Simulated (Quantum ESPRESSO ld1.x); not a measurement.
The run below uses ld1.x (Quantum ESPRESSO 7.5).

```
 &input
    atom='Ge',
    iswitch=1,
    rel=2,
    dft='PZ',
    config='[Ar] 3d10 4s2 4p1',
    rel_dist='energy',
    verbosity='high',
    lsmall=.true.,
    prefix='ld1',
    max_out_wfc=37,
    file_charge='ld1.rho',
 /
```

Command: `OMP_NUM_THREADS=1 ld1.x < ld1.in > ld1.out`

It prints (banner and zero overlaps left out):

```
     Program LD1 v.7.5 starts

     --------------------------- All-electron run ----------------------------

     dirac relativistic calculation

     atomic number is 32.00
     dft =PZ   lsd =0 sic =0 latt =0  beta=0.20 tr2=1.0E-14
     Exchange-correlation= PZ
                           (   1   1   0   0   0   0   0)
     mesh =2009 r(mesh) =  99.31177 a.u. xmin = -8.00 dx = 0.00800
     1 Ry =  13.60569312 eV, c = 137.03599908

     n l j   nl                  e(Ry)          e(Ha)          e(eV)
     Spin orbit split results
     1 0 0.5 1S 1( 2.00)    -804.587427221    -402.293713611 -10946.9696254
     2 0 0.5 2S 1( 2.00)    -101.274081144     -50.637040572  -1377.9040694
     2 1 0.5 2P 1( 2.00)     -90.254590929     -45.127295465  -1227.9762671
     2 1 1.5 2P 1( 4.00)     -87.916798495     -43.958399247  -1196.1689807
     3 0 0.5 3S 1( 2.00)     -12.985514219      -6.492757109   -176.6769215
     3 1 0.5 3P 1( 2.00)      -9.351654833      -4.675827416   -127.2357458
     3 1 1.5 3P 1( 4.00)      -9.036323433      -4.518161716   -122.9454436
     3 2 1.5 3D 1( 4.00)      -2.857140411      -1.428570205    -38.8733756
     3 2 2.5 3D 1( 6.00)      -2.813955952      -1.406977976    -38.2858211
     4 0 0.5 4S 1( 2.00)      -1.476756698      -0.738378349    -20.0922984
     4 1 0.5 4P 1( 1.00)      -0.852801075      -0.426400538    -11.6029497
     4 1 1.5 4P 1( 0.00)      -0.834243208      -0.417121604    -11.3504571
     Averaged results
     1 0     1S 1( 2.00)    -804.587427221    -402.293713611 -10946.9696254
     2 0     2S 1( 2.00)    -101.274081144     -50.637040572  -1377.9040694
     2 1     2P 1( 6.00)     -88.696062639     -44.348031320  -1206.7714095
     3 0     3S 1( 2.00)     -12.985514219      -6.492757109   -176.6769215
     3 1     3P 1( 6.00)      -9.141433899      -4.570716950   -124.3755443
     3 2     3D 1(10.00)      -2.831229736      -1.415614868    -38.5208429
     4 0     4S 1( 2.00)      -1.476756698      -0.738378349    -20.0922984
     4 1     4P 1( 1.00)      -0.840429163      -0.420214582    -11.4346213

     final scf error:  2.3E-15 reached in  23 iterations

     Etot =   -4191.442117 Ry,   -2095.721059 Ha,  -57027.475190 eV

     Ekin =    4278.747211 Ry,    2139.373605 Ha,   58215.321503 eV
     Encl =  -10101.653572 Ry,   -5050.826786 Ha, -137439.998539 eV
     Eh   =    1784.188480 Ry,     892.094240 Ha,   24275.120926 eV
     Exc  =    -152.724235 Ry,     -76.362118 Ha,   -2077.919080 eV
```

Run on one thread of a shared host, so times are rough (Intel(R) Xeon(R) Processor @ 2.60GHz): 0.66 s of CPU time, 0.68 s wall, 23 iterations on 2009 mesh points.
